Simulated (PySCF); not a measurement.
## Structure elucidation problem

Molecular formula: C$_{4}$H$_{12}$OSi$_{2}$. Simulated spectra:

1H NMR (400 MHz, computed): δ 5.12 (s, 3H), 5.06 (d, 2H), 2.46 (m, 2H), 2.17 (m, 1H), 2.04 (m, 1H), 2.00 (m, 1H), 1.80 (m, 2H).

13C{1H} NMR (computed): δ 21.4 (CH2, 2C), 21.0 (CH2), 20.2 (CH).

Gas phase, no relativistic terms, equivalent nuclei averaged, one conformer. GIAO PBE0/pcSseg-1 shieldings; structure optimised with GFN2-xTB; PySCF 2.14.

Referencing at the same level of theory: 1H, 13C against TMS.

Q: Which of these isomers gave the spectra?
A. CC(C)(C=O)[SiH2][SiH3]
B. CC(=O)CC([SiH3])[SiH3]
C. [SiH3]O[SiH2]C1CCC1

A: C. 

1. Rings plus π bonds: 1 (1 ring in the answer).
2. 3 carbon signals for 4 carbons: some carbons are equivalent by symmetry or fast rotation.
3. Carbon types of the structure: 1 × CH, 3 × CH2, leaving 5 H on heteroatoms.
4. δC 21.4, 21.0: sp3 CH2 in a ring; aliphatic region, no heteroatom directly attached.
5. δC 20.2: sp3 CH bonded to Si.
6. δH 5.12: hydrogen on a silicon bonded to O.
7. δH 5.06: hydrogen on a silicon bonded to C, O.
8. δH 2.00: hydrogen on an sp3 CH bonded to Si.

The others: CC(C)(C=O)[SiH2][SiH3] would give 4 signals for carbon-bound and other non-exchanging H, not 7; CC(=O)CC([SiH3])[SiH3] would give 4 carbon signals, not 3.

Shifts are as computed. Against solution values, carbons near 30 ppm lie about +3 ppm off and those near 130 ppm about +5 ppm. Of 1211 compounds with measured shifts, 218 miss one by over three times the rms of a fit or turn the order of signals round; such compounds aren't used in these exercises. No couplings were computed; multiplicities are counted from neighbouring protons, with m where these are inequivalent, close in shift, in a saturated or five-membered ring or joined by F or P, and br s for small geminal =CH2 splittings.

Cost: 3 timed runs behind this (PBE0/pcSseg-1 NMR shielding; inputs of 19 atoms) took 37 to 90 s of wall time each, on one thread of various Arm Neoverse and Intel Xeon processors. The hosts were shared with other jobs, which can slow a run.
